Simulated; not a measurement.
Reactions of `F[SiH2][NH][AlH2]`.

Calculated with an electronic-structure code (gas phase, PBE0-D4/def2-TZVP geometries, no zero-point term in ΔE). CCSD(T)/CBS is the MP2 limit (def2-TZVPP, def2-QZVPP) plus CCSD(T) − MP2 in def2-TZVPP, frozen cores. This one scheme is used for every species. Double bonds are as drawn, so ΔE can hold a change between cis and trans. Functionals use def2-TZVPP. def2 core potentials past Kr. For Ge, Se, Te outer-core shells are correlated without core-valence functions, which leaves a few kJ/mol of doubt a bond. Scalar relativity is left out up to krypton. Each species was taken in one conformer, which may not be the lowest.

| reaction | ωB97X-V (kJ/mol) |
| --- | --- |
| `F[SiH2][NH][AlH2]` + `F/C=C\S` → `F/C=C/[S][AlH2]` + `N[SiH2]F` | -1 |
| `F[SiH2][NH][AlH2]` + `C=C[SiH2]O` → `C=C[SiH2]O[SiH2]F` + `[NH2][AlH2]` | -54 |
| `F[SiH2][NH][AlH2]` + `N=C[SiH3]` → `[AlH2]/[N]=C\[SiH3]` + `N[SiH2]F` | 22 |
| `F[SiH2][NH][AlH2]` + H₂Te → `F[SiH2][TeH]` + `[NH2][AlH2]` | 20 |
| `F[SiH2][NH][AlH2]` + `[SiH3][SeH]` → `[AlH2][Se][SiH3]` + `N[SiH2]F` | -26 |
| `F[SiH2][NH][AlH2]` + `[SiH3]BO[SiH3]` → `[AlH2][BH]O[SiH3]` + `F[SiH2]N[SiH3]` | 73 |
| `F[SiH2][NH][AlH2]` + `CC(O)O` → `CC(O)[O][AlH2]` + `N[SiH2]F` | -31 |
| `F[SiH2][NH][AlH2]` + `N=C(N)O` → `N/C(O)=[N]\[AlH2]` + `N[SiH2]F` | -7 |
| `F[SiH2][NH][AlH2]` + `O[SiH]` → `O[SiH2][NH][AlH2]` + `F[SiH]` | 25 |
| `F[SiH2][NH][AlH2]` + `[OH][GeH3]` → `F[SiH2][O][GeH3]` + `[NH2][AlH2]` | -53 |

(1) Give the CCSD(T)/CBS values in the same order. (Estimate.)

Largest T1 diagnostic: 0.016, for `O[SiH]`.

## Answers

(1) The program gave: 1, -54, 25, 17, -29, 73, -29, -4, 25, -53 kJ/mol.

Wall times of runs on species here (3 to 13 atoms): PBE0-D4/def2-TZVPP single point (25 runs), 0.25 to 5.5 s each on 2 to 4 threads, plus one NVIDIA H100 GPU for one of the runs; PBE0-D4/def2-TZVP vibrational analysis (23 runs), 1.5 s to 4 min each on 2 to 4 threads, plus one NVIDIA H100 GPU for 2 of the runs. They ran on various AMD EPYC, Arm Neoverse and Intel Xeon processors (where recorded). Some hosts and some GPUs were shared, so the times are rough. The program was a development build.
